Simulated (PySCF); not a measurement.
# Nuclear repulsion and electron count by hand

System: F₃Te (SMILES F[Te+](F)F), charge +1, singlet, geometry from GFN2-xTB. Level: PBE/STO-3G (PySCF; all electrons, no relativity). Sums are taken with unrounded values, so a last digit can differ.

Coordinates (Å):

```
atom         x         y         z
----  --------  --------  --------
Te1   -0.06652   0.12188   0.33078
F2    -1.16789  -1.07688  -0.58739
F3     0.08902   1.21326  -1.17846
F4     1.46321  -0.84058  -0.14535
```

Question: Work out the nuclear repulsion energy and the numbers of alpha and beta electrons.

Answer: In atomic units each pair adds Z_i Z_j / r_ij, with r in bohr (1 bohr = 0.529177 Å).
| pair | r (Å) | r (bohr) | Z_i Z_j | term (Eh) |
|---|---|---|---|---|
| Te1-F2 | 1.8690 | 3.5319 | 468 | 132.5078 |
| Te1-F3 | 1.8690 | 3.5319 | 468 | 132.5077 |
| Te1-F4 | 1.8690 | 3.5319 | 468 | 132.5077 |
| F2-F3 | 2.6784 | 5.0615 | 81 | 16.0032 |
| F2-F4 | 2.6784 | 5.0615 | 81 | 16.0032 |
| F3-F4 | 2.6784 | 5.0615 | 81 | 16.0032 |
The sum is 445.5329 Eh; PySCF gives 445.5329 Eh. The atomic numbers add up to 79, so at charge +1 there are 78 electrons; multiplicity 1 means 0 unpaired, so 39 alpha and 39 beta.
